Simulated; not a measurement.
Consider the substitution at a C–C bond: `CC1=C(O)C1` + `[OH][SnH2][F]` → `C[O][SnH2][F]` + `OC1=CC1`.

Calculated with an electronic-structure code (gas phase, PBE0-D4/def2-TZVP geometries, no zero-point term in ΔE). CBS: MP2 limit from def2 TZ/QZ plus the TZ coupled-cluster correction, frozen cores. DFT in def2-TZVPP. def2 core potentials past Kr. For Sn outer-core shells are correlated without core-valence functions, which leaves a few kJ/mol of doubt a bond. One conformer a species, not always the lowest.

```
             level  ΔE (kcal/mol)
              PBE0           18.7
CCSD(T)/def2-TZVPP           17.7
```

Question: What does CCSD(T)/CBS give? (Estimate.)

Answer: the program gave: +17.8 kcal/mol. The listed levels differ from it by 0.9, -0.1 kcal/mol.

Largest T1 diagnostic among the species: 0.014.

In def2-TZVPP, CCSD(T) changes the Hartree–Fock value by +1.4 kcal/mol (the triples alone add +0.0 kcal/mol) and MP2 changes it by +3.2 kcal/mol.

CCSD(T)/CBS has its own doubt, a few kJ/mol and more with outer-core shells, so smaller differences from it don't rank the levels.

Wall-clock times of runs on species here (6 to 11 atoms): PBE0-D4/def2-TZVPP single point (4 runs), 1.6 to 1.8 s each; PBE0-D4/def2-TZVP vibrational analysis (3 runs), 45 to 75 s each. They ran on 2 to 4 threads of AMD EPYC 7R13 or Arm Neoverse V2 (where recorded). Some hosts were shared, so the times are rough. The program was a development build.
